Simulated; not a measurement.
Reaction (cleavage of the Si–B bond): `FCOB[SiH3]` + `CB(N)O` → `CB(N)O[SiH3]` + `BOCF`

Gas-phase electronic energies from the program, PBE0-D4/def2-TZVP geometries. CBS: MP2 limit from def2 TZ/QZ plus the TZ coupled-cluster correction, frozen cores. This one scheme is used for every species. DFT in def2-TZVPP. B3LYP here is the variant with VWN-RPA as its local correlation; programs differ in this. HSE06 is defined as in plane-wave codes. Each species was taken in one conformer, which may not be the lowest.

| level | ΔE (kcal/mol) | difference from CCSD(T)/CBS |
| --- | --- | --- |
| LDA (SPW92) | -21.8 | 5.9 |
| PBE-D4 | -22.0 | 5.7 |
| revPBE-D4 | -22.2 | 5.5 |
| BLYP-D4 | -26.5 | 1.2 |
| r2SCAN-D4 | -26.1 | 1.6 |
| B97M-V | -26.5 | 1.2 |
| PBE0-D4 | -24.1 | 3.6 |
| B3LYP-D4 | -27.9 | -0.2 |
| r2SCANh-D4 | -26.5 | 1.2 |
| r2SCAN0-D4 | -27.1 | 0.6 |
| BHLYP-D4 | -30.5 | -2.8 |
| CAM-B3LYP-D4 | -28.9 | -1.2 |
| ωB97X-V | -26.8 | 0.9 |
| ωB97M-V | -27.7 | 0.0 |
| PBE-QIDH | -27.0 | 0.7 |
| PBE | -21.9 | 5.8 |
| revPBE | -21.8 | 5.9 |
| BLYP | -26.2 | 1.5 |
| r2SCAN | -26.0 | 1.7 |
| PBE0 | -23.9 | 3.8 |
| B3LYP | -27.7 | 0.0 |
| r2SCANh | -26.4 | 1.3 |
| r2SCAN0 | -27.0 | 0.7 |
| HSE06 | -23.9 | 3.8 |
| BHLYP | -30.3 | -2.6 |
| CAM-B3LYP | -28.7 | -1.0 |
| LC-ωPBE | -25.3 | 2.4 |
| RPA@PBE/def2-TZVPP | -27.4 | 0.3 |
| HF/def2-SVP | -29.5 | -1.8 |
| CCSD/def2-SVP | -24.8 | 2.9 |
| CCSD(T)/def2-SVP | -24.3 | 3.4 |
| SCS-MP2/def2-TZVPP | -30.4 | -2.7 |
| CCSD/def2-TZVPP | -28.2 | -0.5 |
| CCSD(T)/def2-TZVPP | -27.4 | 0.3 |
| HF/def2-QZVPP | -34.2 | -6.5 |
| MP2/def2-QZVPP | -29.9 | -2.2 |
| SCS-MP2/def2-QZVPP | -30.6 | -2.9 |
| HF/CBS(def2) | -34.3 | -6.6 |
| MP2/CBS(def2) | -29.8 | -2.1 |
| CCSD/CBS(def2) | -28.4 | -0.7 |
| CCSD(T)/CBS | -27.7 | 0 |

Largest T1 diagnostic among the species: 0.014.

From BLYP to BHLYP (50 % exact exchange), in def2-TZVPP and without D4, ΔE moves by −4.1 kcal/mol. Leaving LDA and LC-ωPBE aside and taking each functional with its dispersion term where it has one, the values spread over 8.4 kcal/mol, from BHLYP-D4 to PBE-D4. In def2-TZVPP, CCSD(T) changes the Hartree–Fock value by +6.2 kcal/mol (the triples alone add +0.8 kcal/mol) and MP2 changes it by +4.1 kcal/mol.

CCSD(T)/CBS has its own doubt, a few kJ/mol and more with outer-core shells, so smaller differences from it don't rank the levels.

Wall-clock times of runs on species here (8 to 13 atoms): revPBE-D4/def2-TZVPP single point (4 runs), 1.6 to 2.4 s each; LC-wPBE/def2-TZVPP single point (3 runs), 1.9 to 3.7 s each; r2SCANh-D4/def2-TZVPP single point (4 runs), 2.6 to 5.5 s each; CCSD(T)/def2-SVP single point (4 runs), 2.1 to 7 s each; MP2/def2-QZVPP single point (3 runs), 14 to 26 s each; PBE0-D4/def2-TZVP vibrational analysis (4 runs), 76 s to 2.8 min each. They ran on 2 to 4 threads of Arm Neoverse V1 or virtual AMD Turin (where recorded). Some hosts were shared, and the program was a development build.
